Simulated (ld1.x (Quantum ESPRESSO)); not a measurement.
**LDA (PZ) TM semilocal dataset for Pu (Z = 94), scalar-relativistic all-electron reference.**

- Element: plutonium
- Generator: ld1.x (Quantum ESPRESSO) 7.5
- Type: norm-conserving Troullier–Martins (semilocal form)
- Functional: LDA (PZ)
- Relativity: scalar-relativistic
- Frozen core: [Xe] 4f14 5d10
- Valence charge: 16
- Reference configuration: 5f6 6s2 6p6 6d0 7s2 7p0
- Partial waves: 6p (bound): rc 2.00 bohr; 6d (bound, empty): rc 2.95 bohr; 5f (bound): rc 1.35 bohr; 6s (bound): rc 1.85 bohr
- Local potential: the s channel
- Core correction: Bessel-smoothed model core, default radius (core density twice the valence density)

Occupied shells without a wave of their own: 7s. They enter only through the test configuration that unscreens the potential, and ld1.x also counts them in the model core charge.

All-electron outer shells of the reference configuration (LDA (PZ), scalar-relativistic, ld1.x):

```tsv
shell	level (eV)	outermost node (bohr)	outermost maximum (bohr)
5p	-222.98	0.39	0.67
5d	-106.01	0.41	0.76
6s	-49.25	0.75	1.29
6p	-22.54	0.85	1.56
7s	-4.04	1.69	3.43
5f	-2.13	0.42	0.99
6d	-1.49	1.03	2.48
7p	-1.03	2.18	5.11
```

What the tests gave:

| Property | Result |
| --- | --- |
| Cutoffs needed | 120 Ry and 140 Ry (the cutoffs (Ry, on a coarse ladder) from which the occupation-weighted sum of valence levels, in a spherical-Bessel basis at the reference potential, stays within 10 and 1 mRy of its value at 400 Ry) |
| Ghost test | no extra level below or beside the all-electron valence levels (p, d, f, s tested); the semilocal form is local in each channel, so this says nothing of the separable form that plane-wave codes build from it (spherical-Bessel basis up to 400 Ry, 20 bohr box) |
| Largest excitation error | -2941 meV (all-electron minus pseudo) for 5f4 6s2 6p6 6d0 7s0 7p0, out of 7 test configurations |

ld1.x takes every shell without a wave as core, so the model core holds the 7s electrons as well and exchange and correlation see them twice. This cancels in the reference configuration, but the file is broken for other ones, and its errors say nothing about a proper core correction.

Generation and tests took about 3.4 s on one core of a shared server CPU.
